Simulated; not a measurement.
A set of 12 reactions (isomerisation), with CCSD(T)/CBS values in kJ/mol:

```json
{"reaction": "`COC(C)F` → `OCCCF`", "ΔE": "9.5"}
{"reaction": "`C[NH][Al]([OH])[F]` → `N[CH](F)[AlH][OH]`", "ΔE": "352.1"}
{"reaction": "`CN1CSC1` → `CCNC=S`", "ΔE": "-110.1"}
{"reaction": "`C#CCCC` → `CC#CCC`", "ΔE": "-16.7"}
{"reaction": "`CCC(C)S` → `CCSCC`", "ΔE": "9.8"}
{"reaction": "`BCC(O)[SiH3]` → `B[SiH2]COC`", "ΔE": "71.9"}
{"reaction": "`O[SiH]1CS1` → `O[SiH2]C=S`", "ΔE": "93.4"}
{"reaction": "`C1CSCS1` → `S=CCCS`", "ΔE": "71.8"}
{"reaction": "`C[N](C)[AlH2]` → `[CH3][Al]([CH3])[NH2]`", "ΔE": "-158.9"}
{"reaction": "`NC[SiH2]Cl` → `CN[SiH2]Cl`", "ΔE": "-71.9"}
{"reaction": "`C[SiH]1[SiH2]C1=O` → `[SiH3]C1=CO[SiH2]1`", "ΔE": "-190.0"}
{"reaction": "`C=C=C[SiH3]` → `C=C1C[SiH2]1`", "ΔE": "36.5"}
```

Computed with an electronic-structure code on PBE0-D4/def2-TZVP structures; ΔE is electronic, products minus reactants. CCSD(T)/CBS is the MP2 limit (def2-TZVPP, def2-QZVPP) plus CCSD(T) − MP2 in def2-TZVPP, frozen cores. This one scheme is used for every species. DFT in def2-TZVPP. B3LYP here is the variant with VWN-RPA as its local correlation; programs differ in this. Each species was taken in one conformer, which may not be the lowest. Close contacts that the SMILES don't draw, and that count in the energies: H···Si 1.61 Å in `C[SiH]1[SiH2]C1=O`.

Q: Give the mean, mean absolute and largest difference (level minus CCSD(T)/CBS, kJ/mol) for: PBE-D4, PBE0-D4, B3LYP-D4, ωB97X-V, PBE, r2SCAN, PBE0, B3LYP, MP2/def2-TZVPP, SCS-MP2/def2-TZVPP, MP2/def2-QZVPP, SCS-MP2/def2-QZVPP, HF/CBS(def2), CCSD/CBS(def2). (An estimate is asked.)

A: The calculation gave: 
```csv
level,mean,mean absolute,largest
PBE-D4,1.4,13.8,56.8
PBE0-D4,2.0,10.0,26.1
B3LYP-D4,-1.4,10.0,24.5
ωB97X-V,0.8,7.3,-19.3
PBE,0.1,13.7,55.4
r2SCAN,0.1,8.2,22.7
PBE0,0.9,9.9,24.8
B3LYP,-3.7,11.4,-23.2
MP2/def2-TZVPP,0.6,5.3,-18.6
SCS-MP2/def2-TZVPP,-0.5,4.7,-20.2
MP2/def2-QZVPP,0.6,6.7,-20.8
SCS-MP2/def2-QZVPP,-0.6,4.3,-22.9
HF/CBS(def2),-5.3,15.3,-49.6
CCSD/CBS(def2),-0.2,2.0,-8.5
```

The largest T1 diagnostic in the set is 0.019, for `C[SiH]1[SiH2]C1=O` (customary mark 0.02).

CCSD(T)/CBS is a level of theory with its own doubt, and the functionals carry their triple-zeta basis error, so these figures describe this set and don't rank the functionals.

Wall-clock times of runs on species here (8 to 15 atoms): PBE-D4/def2-TZVPP single point (24 runs), 2.1 to 5.5 s each; B3LYP-D4/def2-TZVPP single point (24 runs), 3.5 to 9 s each; wB97X-V/def2-TZVPP single point (24 runs), 5 to 13 s each; MP2/def2-QZVPP single point (23 runs), 15 to 54 s each; PBE0-D4/def2-TZVP relaxation (24 runs), 17 to 72 s each; PBE0-D4/def2-TZVP vibrational analysis (14 runs), 98 s to 5.2 min each. They ran on 2 to 4 threads of various Arm Neoverse and Intel Xeon processors (where recorded). Some hosts were shared, so the times are rough. The program was a development build.
